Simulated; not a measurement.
A set of 12 reactions (group exchange), with CCSD(T)/CBS values in kJ/mol:

```tsv
reaction	ΔE
`CB(C)OC=O` + `BCC#C` → `BCB(C)C` + `C#COC=O`	190.7
`OB(F)CF` + `[SiH3][SiH3]` → `OB(F)[SiH2][SiH3]` + `CF`	21.1
`CC[Te][SiH3]` + `C=N` → `N=C[Te][SiH3]` + `CC`	-13.6
`BC(C)[SeH]` + `C=C[NH][GeH3]` → `BC(=C)[NH][GeH3]` + `CC[SeH]`	-27.4
`[CH3][GeH2]/[N]=C\O` + `COC=S` → `[CH3][GeH2][O]C=S` + `C/N=C/O`	-55.9
`CCC#CCCC` + CH₄ → `CCC#CCC` + `CC`	10.9
`[NH2][Zn][O]CF` + `FC(F)(F)O[SiH3]` → `[NH2][Zn][O][SiH3]` + `FCOC(F)(F)F`	-0.8
`[OH][GeH]([SiH3])[SH]` + `CCN` → `[OH][GeH2][SiH3]` + `NCCS`	109.5
`NB(S)O[SiH3]` + `C=C(F)Cl` → `NB(F)S` + `C=C(Cl)O[SiH3]`	-33.7
`C[CH2][AlH][SeH]` + `[CH3][GeH2][Cl]` → `[CH3][GeH]([Cl])[SeH]` + `C[CH2][AlH2]`	73.1
`C[S][SbH][CH3]` + `NCCO` → `[CH3][SbH][CH2]O` + `CSCN`	92.2
`CBB(C)[SiH3]` + `O[SiH2]S` → `CB[SiH](O)S` + `CB[SiH3]`	29.1
```

Gas-phase electronic energies from the program, PBE0-D4/def2-TZVP geometries. CBS: MP2 limit from def2 TZ/QZ plus the TZ coupled-cluster correction, frozen cores. This one scheme is used for every species. Double bonds are as drawn, so ΔE can hold a change between cis and trans. Functionals use def2-TZVPP. def2 core potentials past Kr. For Ge, Sb, Se, Te outer-core shells are correlated without core-valence functions, which leaves a few kJ/mol of doubt a bond. Scalar relativity is left out up to krypton. One conformer a species, not always the lowest. Close contacts that the SMILES don't draw, and that count in the energies: S···B 2.13 Å in `CB[SiH](O)S`.

Problem. Give the mean, mean absolute and largest difference (level minus CCSD(T)/CBS, kJ/mol) for: PBE-D4, r2SCAN-D4, PBE0-D4, ωB97X-V, ωB97M-V, PBE, r2SCAN, PBE0, SCS-MP2/def2-TZVPP, CCSD/def2-TZVPP, CCSD(T)/def2-TZVPP, HF/def2-QZVPP, HF/CBS(def2), MP2/CBS(def2). (An estimate is asked.)

Solution. The program gave:
| level | mean | mean absolute | largest |
| --- | --- | --- | --- |
| PBE-D4 | -6.5 | 7.3 | -23.1 |
| r2SCAN-D4 | -2.6 | 3.8 | -17.8 |
| PBE0-D4 | -3.2 | 3.6 | -12.7 |
| ωB97X-V | -0.5 | 2.4 | -5.3 |
| ωB97M-V | -0.2 | 2.2 | 5.2 |
| PBE | -6.2 | 6.8 | -21.6 |
| r2SCAN | -2.6 | 3.9 | -18.1 |
| PBE0 | -3.0 | 3.4 | -11.4 |
| SCS-MP2/def2-TZVPP | -0.5 | 1.5 | -4.0 |
| CCSD/def2-TZVPP | 0.8 | 1.8 | 5.9 |
| CCSD(T)/def2-TZVPP | -0.9 | 1.2 | -3.4 |
| HF/def2-QZVPP | 7.8 | 11.2 | 44.4 |
| HF/CBS(def2) | 7.8 | 11.2 | 44.5 |
| MP2/CBS(def2) | -0.5 | 2.2 | -6.3 |

The largest T1 diagnostic in the set is 0.017, for `COC=S` (customary mark 0.02).

CCSD(T)/CBS is a level of theory with its own doubt, and the functionals carry their triple-zeta basis error, so these figures describe this set and don't rank the functionals.

Wall-clock times of runs on species here (5 to 19 atoms): PBE-D4/def2-TZVPP single point (47 runs), 0.3 to 8.5 s each on 2 to 4 threads, plus one NVIDIA H100 GPU for 3 of the runs; wB97X-V/def2-TZVPP single point (47 runs), 0.75 to 18 s each on 2 to 4 threads, plus one NVIDIA H100 GPU for 3 of the runs; MP2/def2-QZVPP single point (38 runs), 2.4 to 45 s each on 2 to 4 threads, plus one NVIDIA H100 GPU for 4 of the runs; PBE0-D4/def2-TZVP vibrational analysis (31 runs), 1.7 s to 5.2 min each on 2 to 4 threads, plus one NVIDIA H100 GPU for 3 of the runs. They ran on various AMD EPYC, Arm Neoverse and Intel Xeon processors (where recorded). Some hosts and some GPUs were shared, so the times are rough. The program was a development build.
